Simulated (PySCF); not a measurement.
# How the electrostatic solvation energy scales with the dielectric constant

System: H₄GeSe (SMILES [GeH3][SeH]), singlet, geometry from GFN2-xTB. Level: HF/cc-pVDZ in PySCF. Sums are taken with unrounded values, so a last digit can differ.

IEF-PCM at a fixed geometry gives E(solvent) - E(gas) = -2.11 kcal/mol in acetonitrile (ε = 35.688). Other solvents: 2-propanol (ε = 19.264), dichloromethane (ε = 8.93), n-hexane (ε = 1.8819).

**Question.** Estimate the other solvents by scaling with f(ε) = (ε - 1)/(2ε + 1) (Onsager, for a dipole).

**Answer.** f = 0.4793 for acetonitrile; each estimate is -2.11 × f(ε)/0.4793.
| solvent | f(ε) | estimate (kcal/mol) | IEF-PCM run (kcal/mol) |
|---|---|---|---|
| 2-propanol | 0.4621 | -2.03 | -2.02 |
| dichloromethane | 0.4205 | -1.85 | -1.81 |
| n-hexane | 0.1851 | -0.81 | -0.73 |
The scaling leaves out higher multipoles, the cavity's shape and the solute's polarisation. Cavity and dispersion terms are in neither column.
